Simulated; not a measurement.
Reactions of CH6NSb (`[CH3][SbH][NH2]`).

Program: an electronic-structure code. Geometries: PBE0-D4/def2-TZVP. ΔE: electronic, gas phase. CBS: MP2 limit from def2 TZ/QZ plus the TZ coupled-cluster correction, frozen cores. This one scheme is used for every species. Double bonds are as drawn, so ΔE can hold a change between cis and trans. Functionals use def2-TZVPP. Elements past krypton have def2 core potentials. For Sb outer-core shells are correlated without core-valence functions, which leaves a few kJ/mol of doubt a bond. One conformer a species, not always the lowest.

| reaction | CCSD/CBS(def2) (eV) | r2SCAN-D4 (eV) | ωB97X-V (eV) | MP2/CBS(def2) (eV) | CCSD(T)/CBS(def2) (eV) |
| --- | --- | --- | --- | --- | --- |
| `[CH3][SbH][NH2]` + `OBCO` → `[NH2][SbH][CH2]O` + `CBO` | 0.10 | 0.10 | 0.10 | 0.09 | 0.09 |
| `[CH3][SbH][NH2]` + `CC(=N)[SiH3]` → `C/N=C(\C)[SiH3]` + `[NH2][SbH2]` | 0.61 | 0.54 | 0.51 | 0.66 | 0.61 |
| `[CH3][SbH][NH2]` + `F[SiH](F)/C=C\[SiH3]` → `[CH3][Sb]([NH2])[SiH3]` + `C=C[SiH](F)F` | -0.42 | -0.42 | -0.37 | -0.45 | -0.43 |
| `[CH3][SbH][NH2]` + `F[SiH2]CS` → `C[SiH](F)CS` + `[NH2][SbH2]` | -0.24 | -0.33 | -0.31 | -0.19 | -0.23 |
| `[CH3][SbH][NH2]` + acetaldehyde → `[CH3][SbH][C](C)=O` + NH₃ | -0.01 | -0.13 | 0.01 | -0.09 | -0.07 |

Largest T1 diagnostic: 0.015, for `[CH3][SbH][C](C)=O`.

Wall times of runs on species here: CCSD(T)/def2-TZVPP single point (15 runs), 1.6 s to 7.9 min each. They ran on 2 to 4 threads of various AMD EPYC, Arm Neoverse and Intel Xeon processors (where recorded), plus one NVIDIA H100 GPU for one of the runs. Some shared hosts and GPUs; development build.
